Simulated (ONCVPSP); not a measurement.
**Configuration tests for uranium (ONCV)**

- Element: U (Z = 92)
- Generator: ONCVPSP 4.0.1
- Type: optimised norm-conserving Vanderbilt (ONCV)
- Functional: PBE
- Relativity: scalar-relativistic
- Frozen core: [Xe] 4f14 5d10
- Valence charge: 14
- Reference configuration: 5f3 6s2 6p6 6d1 7s2
- Partial waves: 6s+7s: rc 2.30 bohr, ncon 4, nbas 7, qcut 4.3 1/bohr, 2 projectors; 6p: rc 3.05 bohr, ncon 4, nbas 7, qcut 5 1/bohr, 2 projectors, debl 3.4 Ha; 6d: rc 3.70 bohr, ncon 4, nbas 9, qcut 3.6 1/bohr, 1 projector; 5f: rc 1.60 bohr, ncon 4, nbas 9, qcut 11.9 1/bohr, 2 projectors, debl 1.1 Ha
- Local potential: polynomial inside 1.30 bohr (lpopt 5, dvloc0 0 Ha)
- Core correction: polynomial model core, fcfact 0.3

Energies are relative to the spin-unpolarised reference configuration 5f3 6s2 6p6 6d1 7s2; without spin polarisation the order of configurations can differ from experiment. Not all tests gave a result: 1 of 4 tests not solved or not reliable.

```json
{"valence configuration": "5f3 6s2 6p6 6d1 7s1", "charge": "+1", "ΔE all-electron (eV)": "6.706", "error AE − PS (meV)": "-4.1"}
{"valence configuration": "5f3 6s2 6p6 6d1 7s0", "charge": "+2", "ΔE all-electron (eV)": "18.754", "error AE − PS (meV)": "-11"}
{"valence configuration": "5f3 6s2 6p6 6d1 7s1 7p1", "charge": "0", "ΔE all-electron (eV)": "3.186", "error AE − PS (meV)": "+20"}
```

Note: ghosts flagged at negative energy: s at -106.4 eV; GHOST(+) flagged for p at 39.4 eV. A true bound ghost makes a file unfit for plane-wave use.

Timing: the ONCVPSP run behind this needed 6.6 s on one thread (processor not recorded).
